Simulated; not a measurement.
Species: Fm LXXXIX. Configuration: [Ne] 3s2. All-electron calculation, non-relativistic Kohn-Sham, LB94 model potential, spin-polarised, spherical densities, point nucleus; relativity is left out, which matters for an element this heavy. Program: a radial shooting solver on a logarithmic mesh with Libxc functionals.

Radial electron density D(r) = 4 pi r^2 rho(r):

| r (bohr) | D(r) (e/bohr) |
|---|---|
| 0.001188 | 10.13 |
| 0.001475 | 14.73 |
| 0.001831 | 21.14 |
| 0.002272 | 29.81 |
| 0.00282 | 41.15 |
| 0.0035 | 55.34 |
| 0.004343 | 72.03 |
| 0.005434 | 90.77 |
| 0.006744 | 107.9 |
| 0.00837 | 121.0 |
| 0.01039 | 126.9 |
| 0.01289 | 124.1 |
| 0.016 | 115.2 |
| 0.01986 | 107.3 |
| 0.02465 | 109.6 |
| 0.03059 | 125.5 |
| 0.03796 | 145.6 |
| 0.04712 | 150.3 |
| 0.05848 | 125.4 |
| 0.07258 | 80.01 |
| 0.09007 | 41.48 |
| 0.1118 | 25.55 |
| 0.1387 | 21.22 |
| 0.1722 | 13.89 |
| 0.2137 | 5.250 |
| 0.2652 | 1.000 |
| 0.3292 | 0.08429 |
| 0.4086 | 0.002659 |

D(r) has 2 maxima, at r = 0.0108, 0.0442 bohr, and minima at 0.0213 bohr, inside which lie 2.06 electrons.

Timing: the run behind this needed 0.09 s of wall time on one thread (processor not recorded).
